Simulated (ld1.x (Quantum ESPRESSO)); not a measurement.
An all-electron radial function and its pseudo partner (Pa (Z = 91))

Columns: radius, all-electron u(r) and pseudo u(r) of the 7s shell (level -4.32 eV) of protactinium in the configuration [Xe] 4f14 5d10 5f2 6s2 6p6 6d1 7s2 7p0; LDA (PZ), scalar-relativistic, PAW scheme, ld1.x (Quantum ESPRESSO) 7.5.

```
r (bohr)  all-electron   pseudo
   0.225       -0.1104  -0.2701
   0.450        0.1277  -0.4838
   0.675        0.1073  -0.6007
   0.900       -0.1345  -0.6070
   1.125       -0.2692  -0.5161
   1.350       -0.2534  -0.3603
   1.575       -0.1428  -0.1777
   1.800        0.0053   0.0002
   2.025        0.1539   0.1560
   2.250        0.2842   0.2851
   2.475        0.3887   0.3887
   2.700        0.4666   0.4666
   2.925        0.5201   0.5201
   3.150        0.5528   0.5528
   3.375        0.5684   0.5684
   3.600        0.5704   0.5704
   3.825        0.5619   0.5619
   4.050        0.5454   0.5454
   4.275        0.5232   0.5232
   4.500        0.4971   0.4971
   4.725        0.4684   0.4684
   4.950        0.4382   0.4382
   5.175        0.4075   0.4075
   5.400        0.3770   0.3770
   5.625        0.3472   0.3472
   5.850        0.3184   0.3184
```

(1) How many radial nodes do the two functions have?

(2) At about which radius was the pseudo-wave matched?

(3) Is the pseudo-wave norm-conserving?

## Answers

(1) The all-electron 7s function has n − l − 1 = 6 (the table is too coarse to show those close to the nucleus); the pseudo-wave has 1, since 1 lower shell of the same l stays in the valence.

(2) 2.50 bohr, where the columns begin to agree (steps of 0.23 bohr).

(3) No, it belongs to a PAW set: the norm inside the radius is not constrained, and the difference is carried by the augmentation charge.

Run time: the calculation behind this needed 3 s of wall time on one thread (processor not recorded).
